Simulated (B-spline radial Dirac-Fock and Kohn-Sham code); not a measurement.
# X-ray scattering factor of Es³⁹⁺

System: einsteinium as Es³⁹⁺ in the configuration [Kr] 4d10 4f14.

Level of theory: Dirac-Fock densities; an atomic code on a B-spline grid. f₀ is the Fourier transform of the spherical electron density, S the Waller-Hartree incoherent function, and s = sin θ/λ.

| s (Å⁻¹) | f₀ | S |
| --- | --- | --- |
| 0 | 60.000 | 0.000 |
| 0.05 | 59.932 | 0.047 |
| 0.1 | 59.729 | 0.188 |
| 0.15 | 59.392 | 0.421 |
| 0.2 | 58.926 | 0.742 |
| 0.25 | 58.334 | 1.148 |
| 0.3 | 57.622 | 1.633 |
| 0.35 | 56.797 | 2.191 |
| 0.4 | 55.866 | 2.815 |
| 0.45 | 54.838 | 3.498 |
| 0.5 | 53.722 | 4.232 |
| 0.6 | 51.263 | 5.825 |
| 0.7 | 48.572 | 7.533 |
| 0.8 | 45.729 | 9.302 |
| 0.9 | 42.815 | 11.086 |
| 1 | 39.903 | 12.851 |
| 1.1 | 37.057 | 14.570 |
| 1.2 | 34.330 | 16.228 |
| 1.4 | 29.386 | 19.334 |
| 1.6 | 25.262 | 22.170 |
| 1.8 | 21.985 | 24.779 |
| 2 | 19.474 | 27.205 |
| 2.5 | 15.577 | 32.634 |
| 3 | 13.360 | 37.167 |
| 3.5 | 11.591 | 40.762 |
| 4 | 9.949 | 43.546 |
| 5 | 7.299 | 47.516 |
| 6 | 5.747 | 50.264 |

f₀ starts at the number of electrons, 60, and has fallen to half at s ≈ 1.38 Å⁻¹. The sum of ⟨r²⟩ over the electrons is 3.691 bohr².

Values without a named source are computed, but for edge energies of neutral atoms, which are taken from tables.
